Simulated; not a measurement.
Series AuX(NCMe): PBE-D4/def2-TZVP single points on relaxed structures, gas phase. Core potentials for Au, no spin–orbit coupling. Binding counts from free atoms in the multiplicity of their measured ground term, without zero-point energy. Names give formal oxidation states. The structures are stationary points that may keep the symmetry of their start. Remarks come from the PBE and PBE0 runs and from stability tests at other levels; not every state was tested. HOMO above LUMO (over both spins in singlets and doublets, within one spin in higher multiplets; at PBE or PBE0), or a gap under 0.15 eV within one spin, warns that the state may not be the lowest or that an electron is smeared out.

```
                species  atoms    state            geometry  HOMO (eV)  LUMO (eV)  gap (eV)  vertical IE (eV)  vertical triplet (eV)  binding per atom (eV)  point group (within 0.1 Å)                                                                                                            remarks
 Au(NCMe)Cl (C2H3AuClN)      8  singlet    PBE0-D4/def2-SVP      -5.80      -1.89      3.91              8.99                   4.96                   4.07                           –  gap within one spin near zero at PBE or PBE0 (+1 doublet), gap within one spin near zero at PBE or PBE0 (triplet)
 Au(NCMe)Br (C2H3AuBrN)      8  singlet     PBE-D4/def2-SVP      -5.61      -2.02      3.58              8.68                   4.70                   4.03                           –  gap within one spin near zero at PBE or PBE0 (+1 doublet), gap within one spin near zero at PBE or PBE0 (triplet)
    Au(NCMe)H (C2H4AuN)      8  singlet   B3LYP-D4/def2-SVP      -5.47      -1.57      3.90              8.82                   4.86                   3.99                         C3v                                                                                                                  –
   Au(NCMe)F (C2H3AuFN)      8  singlet    PBE0-D4/def2-SVP      -6.12      -1.78      4.34              9.57                   5.08                   4.14                         C3v                                                          gap within one spin near zero at PBE or PBE0 (+1 doublet)
Au(NCMe)(OH) (C2H4AuNO)      9  singlet    PBE0-D4/def2-SVP      -4.98      -1.59      3.39              8.35                   4.47                   4.10                           –                                                             gap within one spin near zero at PBE or PBE0 (triplet)
Au(NCMe)(SH) (C2H4AuNS)      9  singlet     PBE-D4/def2-SVP      -4.70      -1.91      2.79              7.71                   4.01                   3.97                           –                                                                                                                  –
   Au(NCMe)Me (C3H6AuN)     11  singlet  r2SCAN-D4/def2-SVP      -5.33      -1.47      3.85              8.39                   4.80                   4.09                           –                                                                                                                  –
```

The gap (eV) runs from 2.79 (Au(NCMe)(SH)) to 4.34 (Au(NCMe)F). The vertical IE (eV) runs from 7.71 (Au(NCMe)(SH)) to 9.57 (Au(NCMe)F). The vertical triplet (eV) runs from 4.01 (Au(NCMe)(SH)) to 5.08 (Au(NCMe)F).

Wall-clock times, where recorded: PBE0-D4/def2-TZVP single point (7 runs, 8 to 11 atoms), 1.6 to 5.5 s each on 2 to 4 threads; PBE-D4/def2-TZVP single point (21 runs, 8 to 11 atoms), 1.1 to 31 s each on 2 to 4 threads; PBE-D4/def2-SVP relaxation (2 runs, 8 to 9 atoms), 4.1 to 6.5 s each on 4 threads; r2SCAN-D4/def2-SVP relaxation (11 atoms), 7.5 s on 4 threads; PBE0-D4/def2-SVP relaxation (3 runs, 8 to 9 atoms), 7.5 to 19 s each on 2 to 4 threads; B3LYP-D4/def2-SVP relaxation (8 atoms), 11 s on 4 threads. They ran on various Arm Neoverse and Intel Xeon processors. Launch command of the longest: `dft run in.yaml --threads 4 --pin off --events-out ev --progress --plain --max-ram 3916MiB`. The times give a sense of scale, and aren't a controlled comparison. The hosts were shared, and the program was a development build.
